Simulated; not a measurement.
Values are calculated unless marked as measured or tabulated.
Question: Species: Cf0.75+. Configuration: [Rn] 5f(up 5, down 5) 7s(up 0.75, down 0.5) (fractional occupations, a model configuration). Code: a radial shooting solver on a logarithmic mesh with Libxc functionals. Model: scalar-relativistic Kohn-Sham, BLYP, spin-polarised, spherical densities, point nucleus. Some entries of the table are withheld. Estimate them.

orbital,occ.,eigenvalue (hartree),<1/r> (bohr^-1)
1s up,1,-4992.464,139.0
1s down,1,-4992.464,139.0
2s up,1,-956.8864,32.76
2s down,1,-956.8863,32.76
2p up,3,-774.4253,26.21
2p down,3,-774.4253,26.21
3s up,1,-246.4912,11.98
3s down,1,-246.4912,11.98
3p up,3,-196.6472,10.17
3p down,3,-196.6472,10.17
3d up,5,-157.9165,9.355
3d down,5,-157.9164,9.355
4s up,1,-65.16190,5.244
4s down,1,-65.16185,5.244
4p up,3,-48.94620,4.520
4p down,3,-48.94614,4.520
4d up,5,-34.20277,4.079
4d down,5,-34.20271,4.079
4f up,7,-19.10125,3.741
4f down,7,-19.10121,3.741
5s up,1,-14.96625,2.414
5s down,1,-14.96622,2.414
5p up,3,-9.80624,2.055
5p down,3,-9.80621,2.055
5d up,5,-4.81627,1.722
5d down,5,-4.81620,1.722
6s up,1,-2.24265,1.019
6s down,1,-2.24233,1.019
6p up,3,-1.06048,0.7786
6p down,3,-1.05956,0.7792
5f up,5,-0.32049,(1)
5f down,5,-0.32003,(2)
7s up,0.75,-0.29490,0.3415
7s down,0.5,-0.29061,0.3409

Answer: 
(1) 5f up <1/r> (bohr^-1): 1.133
(2) 5f down <1/r> (bohr^-1): 1.134

Time and hardware: the run behind this needed 0.32 s on one thread (processor not recorded).
